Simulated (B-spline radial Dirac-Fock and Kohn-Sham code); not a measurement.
Scattering functions of U³⁸⁺

System: the U³⁸⁺ ion, [Kr] 4d10 4f8.

These are calculated numbers from a radial atomic solver; the model is Dirac-Fock densities. f₀ is the Fourier transform of the spherical electron density, S the Waller-Hartree incoherent function, and s = sin θ/λ. The electron scattering factor follows from the Mott-Bethe formula f_e = 0.023934 Å⁻¹·(Z − f₀)/s².

```tsv
s (Å⁻¹)	f₀	S	f_e (Å)
0	54.000	0.000	–
0.05	53.933	0.049	364.436
0.1	53.734	0.194	91.586
0.15	53.404	0.433	41.056
0.2	52.947	0.763	23.367
0.25	52.368	1.179	15.177
0.3	51.673	1.674	10.724
0.35	50.870	2.242	8.036
0.4	49.966	2.875	6.288
0.45	48.972	3.566	5.086
0.5	47.895	4.305	4.222
0.6	45.540	5.894	3.089
0.7	42.987	7.581	2.394
0.8	40.320	9.308	1.933
0.9	37.621	11.031	1.607
1	34.961	12.716	1.365
1.1	32.401	14.343	1.179
1.2	29.989	15.901	1.031
1.4	25.727	18.801	0.809
1.6	22.299	21.441	0.652
1.8	19.664	23.863	0.534
2	17.688	26.099	0.445
2.5	14.544	30.937	0.297
3	12.417	34.730	0.212
3.5	10.503	37.634	0.159
4	8.780	39.897	0.124
5	6.350	43.248	0.082
6	5.131	45.638	0.058
```

f₀ starts at the number of electrons, 54, and has fallen to half at s ≈ 1.34 Å⁻¹. The sum of ⟨r²⟩ over the electrons is 3.624 bohr². For an ion f_e diverges as s goes to zero, because of the net charge.
